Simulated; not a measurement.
C₁₁H₁₁Cl₂NRu⁺, that is Ru(C6H6)Cl2(py) with one electron fewer, relaxed as a doublet with UKS PBE-D4/def2-SVP, starting from the PBE-D4/def2-SVP geometry of the neutral singlet. Force threshold 0.03 eV/Å.

In the def2 sets Ru takes a core potential; there is no spin–orbit coupling.

Start:

Cartesian coordinates in Å:
```
Ru -1.014 0.553 0.361
C -1.203 -1.577 0.077
C -1.295 -1.320 1.487
C -2.216 -0.325 1.937
C -3.093 0.346 1.022
C -2.991 0.050 -0.374
C -2.080 -0.941 -0.860
H -0.407 -2.242 -0.298
H -0.592 -1.789 2.191
H -2.182 0.002 2.986
H -3.735 1.167 1.369
H -3.551 0.664 -1.095
H -1.973 -1.119 -1.940
Cl -0.155 2.018 2.034
Cl -1.090 2.406 -1.136
N 0.995 0.393 -0.244
C 1.323 0.461 -1.555
C 2.636 0.266 -1.997
C 3.642 0.003 -1.057
C 3.296 -0.043 0.301
C 1.963 0.162 0.673
H 0.498 0.721 -2.235
H 2.857 0.331 -3.072
H 4.683 -0.154 -1.377
H 4.050 -0.226 1.080
H 1.636 0.191 1.722
```

Problem. Estimate the energy that the relaxation releases and the steps that it takes.

Solution. 21.4 kJ/mol, in 6 steps; 38 s on 2 threads of AMD EPYC 7R13 on a shared host and a share (18 GiB) of an NVIDIA H100 80GB HBM3. No frequencies were taken in this run, so the end may be a saddle point.

Problem. Does the start keep its bonding?

Solution. By distances, no bond broke or formed. The bond that changes most is Ru1–C2, from 2.16 to 2.27 Å (atoms count from 1).

Problem. Predict the relaxed structure.

Solution. 
```tsv
atom	x (Å)	y (Å)	z (Å)
Ru1	-0.9726	0.6460	0.3557
C2	-1.2288	-1.5877	0.0717
C3	-1.2878	-1.2845	1.4652
C4	-2.2315	-0.3121	1.9337
C5	-3.1264	0.3453	1.0393
C6	-3.0062	0.0715	-0.3525
C7	-2.0879	-0.9201	-0.8417
H8	-0.4748	-2.2969	-0.3025
H9	-0.5844	-1.7566	2.1658
H10	-2.2205	-0.0225	2.9952
H11	-3.8326	1.1036	1.4050
H12	-3.5987	0.6558	-1.0720
H13	-1.9970	-1.1018	-1.9223
Cl14	-0.1683	1.9456	2.0831
Cl15	-1.1253	2.3391	-1.2080
N16	1.0309	0.4526	-0.2464
C17	1.3588	0.4871	-1.5617
C18	2.6664	0.2625	-2.0004
C19	3.6698	-0.0047	-1.0594
C20	3.3225	-0.0376	0.2978
C21	1.9964	0.1966	0.6709
H22	0.5491	0.7250	-2.2642
H23	2.8830	0.3056	-3.0771
H24	4.7078	-0.1812	-1.3788
H25	4.0697	-0.2372	1.0788
H26	1.6885	0.2066	1.7249
```
Bond lengths: 10 × C–C 1.40 to 1.44 Å; 6 × C–Ru 2.23 to 2.28 Å; 2 × Cl–Ru 2.31 Å; 2 × C–N 1.36 Å; 1 × N–Ru 2.10 Å; 11 × C–H 1.10 Å.
